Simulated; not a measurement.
The seaborgium ion Sg4+, configuration [Xe] 4f14 5d10 5f14 6s1 6p6 6d2 7p1 (not the ground configuration). Method: Dirac Kohn-Sham, PBE, spin-unpolarised, spherical densities, finite nucleus; open shells fill j = l - 1/2 first; Fermi nuclear charge, rms radius 5.97 fm (estimated from 0.836 A^(1/3) + 0.57 fm); computed with a radial shooting solver on a logarithmic mesh with Libxc functionals.

Normalised radial functions P(r) = r R(r) (large component), r in bohr:

r,6s1/2,5f5/2,5f7/2
0.001197,0.1276,0.0000,0.0000
0.001918,0.1542,0.0000,0.0000
0.003051,0.1715,0.0000,0.0000
0.004852,0.1636,0.0000,0.0000
0.007717,0.1064,0.0002,0.0001
0.01227,-0.0189,0.0009,0.0007
0.01968,-0.1847,0.0045,0.0036
0.03129,-0.2403,0.0199,0.0169
0.04977,-0.0007,0.0763,0.0682
0.07916,0.3351,0.2364,0.2190
0.1259,0.0390,0.5220,0.4988
0.2002,-0.4740,0.6495,0.6441
0.321,0.3183,0.0546,0.0902
0.5105,0.4294,-0.9437,-0.9004
0.8119,-0.9716,-1.1473,-1.1454
1.291,-0.9317,-0.5968,-0.6211
2.054,-0.2027,-0.1461,-0.1609
3.293,-0.0083,-0.0122,-0.0147
5.237,0.0000,-0.0002,-0.0003
8.328,0.0000,0.0000,0.0000

6s1/2: eigenvalue -137.11 eV, 5 radial nodes at r = 0.0116, 0.0498, 0.129, 0.281, 0.591 bohr, <r> = 1.07 bohr, 90 % of the charge inside 1.51 bohr. 5f5/2: eigenvalue -79.407 eV, 1 radial node at r = 0.329 bohr, <r> = 0.839 bohr, 90 % of the charge inside 1.29 bohr. 5f7/2: eigenvalue -75.620 eV, 1 radial node at r = 0.335 bohr, <r> = 0.860 bohr, 90 % of the charge inside 1.32 bohr.

Run time: the run behind this needed 0.23 s of wall time on one thread of Arm Neoverse V2. The host was shared with other jobs.
